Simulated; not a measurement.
Reaction (redistribution): `C[N](C)[Sn]([F])([F])[F]` + `[OH][Sn][Br]` → `[F][Sn]([F])([F])[Br]` + `C[N](C)[Sn][OH]`

Computed with an electronic-structure code on PBE0-D4/def2-TZVP structures; ΔE is electronic, products minus reactants. CCSD(T)/CBS adds triple-zeta CCSD(T) − MP2 to the extrapolated MP2 energy (def2 sets, frozen cores). DFT in def2-TZVPP. B3LYP here is the variant with VWN-RPA as its local correlation; programs differ in this. HSE06 is defined as in plane-wave codes. Elements past krypton have def2 core potentials. For Br, Sn outer-core shells are correlated without core-valence functions, which leaves a few kJ/mol of doubt a bond. Scalar relativity is left out up to krypton. Each species was taken in one conformer, which may not be the lowest.

```csv
level,ΔE (kJ/mol),difference from CCSD(T)/CBS
LDA (SPW92),12.2,-9.1
PBE-D4,16.8,-4.5
revPBE-D4,15.3,-6.0
BLYP-D4,17.3,-4.0
r2SCAN-D4,18.0,-3.3
B97M-V,14.7,-6.6
PBE0-D4,20.3,-1.0
B3LYP-D4,20.4,-0.9
r2SCANh-D4,19.3,-2.0
r2SCAN0-D4,21.2,-0.1
HSE06-D4,20.6,-0.7
BHLYP-D4,24.3,3.0
ωB97X-V,22.7,1.4
ωB97M-V,21.2,-0.1
B2PLYP,20.7,-0.6
PBE-QIDH,20.6,-0.7
PBE,18.3,-3.0
revPBE,21.1,-0.2
BLYP,21.1,-0.2
r2SCAN,18.2,-3.1
PBE0,21.5,0.2
r2SCANh,19.6,-1.7
r2SCAN0,21.5,0.2
BHLYP,26.0,4.7
CAM-B3LYP,22.6,1.3
RPA@PBE/def2-TZVPP,18.8,-2.5
HF/def2-SVP,34.3,13.0
MP2/def2-SVP,17.2,-4.1
CCSD/def2-SVP,20.9,-0.4
CCSD(T)/def2-SVP,17.8,-3.5
HF/def2-TZVPP,32.8,11.5
SCS-MP2/def2-TZVPP,20.6,-0.7
CCSD/def2-TZVPP,22.1,0.8
CCSD(T)/def2-TZVPP,19.2,-2.1
HF/def2-QZVPP,31.8,10.5
MP2/def2-QZVPP,19.2,-2.1
SCS-MP2/def2-QZVPP,21.3,0.0
HF/CBS(def2),31.6,10.3
MP2/CBS(def2),20.4,-0.9
CCSD/CBS(def2),24.2,2.9
CCSD(T)/CBS,21.3,0
```

Largest T1 diagnostic among the species: 0.017.

From BLYP to BHLYP (50 % exact exchange), in def2-TZVPP and without D4, ΔE moves by +5.0 kJ/mol. Leaving LDA and LC-ωPBE aside and taking each functional with its dispersion term where it has one, the values spread over 9.6 kJ/mol, from B97M-V to BHLYP-D4. LDA lies −6.1 kJ/mol from PBE without D4. In def2-TZVPP, CCSD(T) changes the Hartree–Fock value by −13.6 kJ/mol (the triples alone add −2.9 kJ/mol) and MP2 changes it by −14.4 kJ/mol.

CCSD(T)/CBS has its own doubt, a few kJ/mol and more with outer-core shells, so smaller differences from it don't rank the levels.

Wall-clock times of runs on species here (4 to 13 atoms): revPBE-D4/def2-TZVPP single point (4 runs), 1.6 to 9.5 s each on 2 to 4 threads, plus one NVIDIA H100 GPU for one of the runs; B3LYP-D4/def2-TZVPP single point (4 runs), 2.9 to 11 s each on 2 to 4 threads, plus one NVIDIA H100 GPU for one of the runs; CCSD(T)/def2-SVP single point (4 runs), 3.4 to 17 s each on 2 to 4 threads, plus one NVIDIA H100 GPU for one of the runs; PBE0-D4/def2-TZVP vibrational analysis (4 runs), 54 s to 4.2 min each on 2 to 4 threads, plus one NVIDIA H100 GPU for one of the runs. They ran on AMD EPYC 7R13 or Arm Neoverse V1 (where recorded). Some hosts and some GPUs were shared, and the program was a development build.
